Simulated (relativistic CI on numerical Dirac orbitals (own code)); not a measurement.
## Sensitivity of the levels of Lv67+ to α and to the nuclear radius

Computed by Dirac-Coulomb-Breit CI, orbitals from a KLI potential per configuration, derivatives by finite differences, unscaled Slater integrals, QED left out (own radial code, finite nucleus).

Configuration list (outside the closed core [Ar] 3d10 4p6): 4s2 4d10 4f3, 4s2 4d10 4f2 5s, 4s2 4d10 4f 5s2, 4s2 4d10 4f2 5p, 4s 4d10 4f4, 4s2 4d10 4f 5s 5p, 4s2 4d9 4f2 5s2, 4s2 4d10 4f2 5d. Levels of other configurations are missing.

With x = (α/α₀)² − 1 an excitation energy changes as ω = ω₀ + qx; K = 2q/ω₀ is the relative enhancement. Terms are leading LS components, so labels can repeat. The field-shift factor is F = δν/δ⟨r²⟩ for the transition from the lowest level.

Lowest level 4s2 4d10 4f3 4I°_9/2.

| Level | ω₀ (cm⁻¹) | q (cm⁻¹) | K | F (GHz/fm²) |
| --- | --- | --- | --- | --- |
| 4s2 4d10 4f3 2D°_3/2 | 94689 | 5906 | 0.125 | 10.2 |
| 4s2 4d10 4f3 2F°_5/2 | 155228 | 10120 | 0.13 | 18.2 |
| 4s2 4d10 4f3 4I°_11/2 | 412116 | 401600 | 1.95 | 204 |
| 4s2 4d10 4f3 2G°_9/2 | 457550 | 399200 | 1.74 | 207 |
| 4s2 4d10 4f3 2K°_13/2 | 491442 | 400000 | 1.63 | 212 |
| 4s2 4d10 4f3 4F°_5/2 | 496979 | 406500 | 1.64 | 213 |
| 4s2 4d10 4f3 2G°_7/2 | 499410 | 403200 | 1.61 | 212 |
| 4s2 4d10 4f3 4F°_3/2 | 500254 | 408100 | 1.63 | 213 |
| 4s2 4d10 4f3 2L°_15/2 | 531446 | 394900 | 1.49 | 214 |
| 4s2 4d10 4f3 4G°_7/2 | 546321 | 411900 | 1.51 | 220 |
| 4s2 4d10 4f3 4D°_5/2 | 569199 | 405800 | 1.43 | 219 |
| 4s2 4d10 4f3 4D°_1/2 | 569720 | 405500 | 1.42 | 220 |
| 4s2 4d10 4f3 2I°_11/2 | 569893 | 399100 | 1.4 | 218 |
| 4s2 4d10 4f3 4D°_3/2 | 570323 | 404500 | 1.42 | 219 |
| 4s2 4d10 4f3 2H°_9/2 | 612526 | 411800 | 1.34 | 227 |
| 4s2 4d10 4f3 2F°_7/2 | 759385 | 430500 | 1.13 | 248 |
| 4s2 4d10 4f3 4I°_13/2 | 856946 | 797200 | 1.86 | 408 |
| 4s2 4d10 4f3 2H°_9/2 | 908286 | 803300 | 1.77 | 415 |
| 4s2 4d10 4f3 4I°_15/2 | 918455 | 799500 | 1.74 | 416 |
| 4s2 4d10 4f3 2H°_11/2 | 920747 | 800500 | 1.74 | 416 |
| 4s2 4d10 4f3 4F°_7/2 | 926182 | 806000 | 1.74 | 417 |
| 4s2 4d10 4f3 4S°_3/2 | 939345 | 808400 | 1.72 | 419 |
| 4s2 4d10 4f3 2D°_5/2 | 967126 | 808100 | 1.67 | 422 |

At this charge energies of transitions that change n are usually good to better than 1 %, and those within a shell (Δn = 0) to a few per cent.
